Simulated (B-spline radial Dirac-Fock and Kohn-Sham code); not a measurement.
Calculated with a radial B-spline solver, using Dirac-Fock energy differences between relaxed states, corrected for Breit and QED terms. Free neutral atoms.

Question: Order these X-ray lines by photon energy, lowest first.
A. Pm Kα2
B. Am Lγ6
C. Tm Kβ3
D. Ho Kβ2'
E. Cf Lγ1
F. Gd Kα2

Answer: B (22826.9 eV), E (24111.9 eV), A (38169.3 eV), F (42305.8 eV), D (55300.4 eV), C (57294.9 eV).
